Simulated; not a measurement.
Gas-phase electronic energies from the program, PBE0-D4/def2-TZVP geometries. CCSD(T)/CBS adds triple-zeta CCSD(T) − MP2 to the extrapolated MP2 energy (def2 sets, frozen cores). DFT in def2-TZVPP. B3LYP here is the variant with VWN-RPA as its local correlation; programs differ in this. One conformer a species, not always the lowest.

`BCCBC` + `O[SiH2][AlH2]` → `BCO[SiH2][AlH2]` + `CBC`  (substitution at a C–C bond)

`BCCBC`:

Z-matrix (Å, degrees):
```
C
C 1 1.552
B 1 1.545 2 99.1
H 1 1.092 2 109.1 3 120.7
H 1 1.092 2 109.1 3 -120.7
B 2 1.566 1 117.7 3 178.5
H 2 1.102 1 111.3 3 -58.8
H 2 1.102 1 111.5 3 55.6
H 3 1.200 1 120.6 2 -86.6
H 3 1.200 1 120.6 2 85.8
C 6 1.553 2 125.1 1 -1.4
H 6 1.204 2 116.1 1 -179.1
H 11 1.091 6 115.5 2 15.7
H 11 1.093 6 112.8 2 143.2
H 11 1.102 6 105.9 2 -102.7
```

`O[SiH2][AlH2]`:

Z-matrix (Å, degrees):
```
Si
Al 1 2.460
O 1 1.661 2 109.0
H 1 1.499 2 111.1 3 122.0
H 1 1.498 2 111.2 3 -122.0
H 2 1.591 1 118.5 3 179.3
H 2 1.588 1 122.5 3 -0.7
H 3 0.959 1 117.0 2 180.0
```

`BCO[SiH2][AlH2]`:

Z-matrix (Å, degrees):
```
C
O 1 1.415
B 1 1.550 2 117.9
H 1 1.103 2 107.7 3 120.1
H 1 1.107 2 111.5 3 -127.8
Si 2 1.654 1 121.5 3 82.4
H 3 1.197 1 117.6 2 178.1
H 3 1.195 1 122.3 2 -0.8
Al 6 2.473 2 113.0 1 62.4
H 6 1.501 2 110.2 1 -60.2
H 6 1.489 2 105.3 1 -175.2
H 9 1.591 6 120.1 2 167.0
H 9 1.592 6 121.6 2 -13.4
```

`CBC`:

Cartesian coordinates in Å:
```
C -0.403 0.711 1.114
B 0.449 -0.257 0.241
C 0.141 -0.560 -1.256
H 0.178 1.646 1.171
H -0.516 0.383 2.150
H -1.379 0.971 0.698
H 1.396 -0.800 0.750
H 1.034 -0.692 -1.872
H -0.544 0.141 -1.738
H -0.357 -1.544 -1.258
```

| level | ΔE (kcal/mol) |
| --- | --- |
| B3LYP-D4 | 8.2 |
| HF/def2-TZVPP | 7.9 |
| HF/CBS(def2) | 7.9 |
| MP2/CBS(def2) | 13.2 |

Question: What does CCSD(T)/CBS give? (An estimate is asked.)

Answer: The calculation gave: +11.5 kcal/mol. The listed levels differ from it by -3.3, -3.6, -3.6, 1.7 kcal/mol.

Largest T1 diagnostic among the species: 0.012.

In def2-TZVPP, CCSD(T) changes the Hartree–Fock value by +3.0 kcal/mol (the triples alone add +0.2 kcal/mol) and MP2 changes it by +4.7 kcal/mol. From PBE to PBE0 (25 % exact exchange), in def2-TZVPP and without D4, ΔE moves by +0.7 kcal/mol.

CCSD(T)/CBS has its own doubt, a few kJ/mol and more with outer-core shells, so smaller differences from it don't rank the levels.

Wall times of runs on species here (8 to 15 atoms): PBE0-D4/def2-TZVPP single point (4 runs), 3 to 4.1 s each; B3LYP-D4/def2-TZVPP single point (4 runs), 4.4 to 6.5 s each; PBE0-D4/def2-TZVP relaxation (4 runs), 29 s to 1.8 min each; PBE0-D4/def2-TZVP vibrational analysis (3 runs), 88 s to 3.6 min each; CCSD(T)/def2-TZVPP single point (4 runs), 39 s to 14 min each. They ran on 2 to 4 threads of Arm Neoverse N1 or Arm Neoverse V1 (where recorded). Some hosts were shared with other jobs. The program was a development build.
